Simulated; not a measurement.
Reactions of CH$_{6}$FInOSi, SMILES `[CH3][In]([F])[O][SiH3]`.

Gas-phase electronic energies from the program, PBE0-D4/def2-TZVP geometries. CBS: MP2 limit from def2 TZ/QZ plus the TZ coupled-cluster correction, frozen cores. This one scheme is used for every species, atoms too. Functionals use def2-TZVPP. No spin–orbit coupling; open shells (•) take unrestricted orbitals. Spin–orbit coupling would lower the free atoms: a little for C, F, O, Si; strongly for In. def2 core potentials past Kr. Bonds to In, Sb, Sn are less sure, by a few kJ/mol each and by 10 to 20 or more in all where they break to atoms, as the def2 sets lack core-valence functions. Each species was taken in one conformer, which may not be the lowest. Close contacts that the SMILES don't draw, and that count in the energies: O···In 2.38 Å in `[CH3][In]([F])[O][Si](O)(O)O`.

| reaction | CCSD(T)/CBS(def2) (kJ/mol) |
| --- | --- |
| `[CH3][In]([F])[O][SiH3]` + `[NH2][SbH2]` → `[SiH3][NH][SbH2]` + `[CH3][In]([OH])[F]` | 49 |
| `[CH3][In]([F])[O][SiH3]` + `BO[Si](O)(O)O` → `[CH3][In]([F])[O][Si](O)(O)O` + `BO[SiH3]` | -43 |
| `[CH3][In]([F])[O][SiH3]` → C• + F• + 6 H• + In• + O• + Si• | ? |
| `[CH3][In]([F])[O][SiH3]` → `[CH3]`• + `[F][In][O][SiH3]`• | ? |
| `[CH3][In]([F])[O][SiH3]` + `O=CB[SiH3]` → `[CH3][In]([F])[SiH3]` + `O=CBO[SiH3]` | -142 |
| `[CH3][In]([F])[O][SiH3]` + `O[SiH3]` → `[F][In]([O][SiH3])[O][SiH3]` + CH₄ | -36 |
| `[CH3][In]([F])[O][SiH3]` + `[OH][Sn][F]` → `[CH3][In]([F])[F]` + `[OH][Sn][O][SiH3]` | -1 |
| `[CH3][In]([F])[O][SiH3]` + HCl → `[CH3][In]([F])[Cl]` + `O[SiH3]` | -67 |
| `[CH3][In]([F])[O][SiH3]` + `O[Si](O)(O)O` → `[CH3][In]([F])[O][Si](O)(O)O` + `O[SiH3]` | -33 |
| `[CH3][In]([F])[O][SiH3]` + `OC1=CC1` → `[SiH3]OC1=CC1` + `[CH3][In]([OH])[F]` | ? |

(1) Fill in the missing values. (Best estimate.)

Largest T1 diagnostic: 0.021, for `O=CB[SiH3]`.

Answers

(1) The program gave: `[CH3][In]([F])[O][SiH3]` → C• + F• + 6 H• + In• + O• + Si•: +3717.6 kJ/mol; `[CH3][In]([F])[O][SiH3]` → `[CH3]`• + `[F][In][O][SiH3]`•: +294.5 kJ/mol; `[CH3][In]([F])[O][SiH3]` + `OC1=CC1` → `[SiH3]OC1=CC1` + `[CH3][In]([OH])[F]`: +24.2 kJ/mol.

Wall-clock times of runs on species here (2 to 14 atoms): PBE0-D4/def2-TZVPP single point (23 runs), 0.2 to 10 s each on 2 to 4 threads, plus one NVIDIA H100 GPU for 2 of the runs; PBE0-D4/def2-TZVP vibrational analysis (21 runs), 1.5 s to 4.1 min each on 2 to 4 threads, plus one NVIDIA H100 GPU for 2 of the runs. They ran on various AMD EPYC, Arm Neoverse and Intel Xeon processors (where recorded). Some hosts and some GPUs were shared, so the times are rough. The program was a development build.
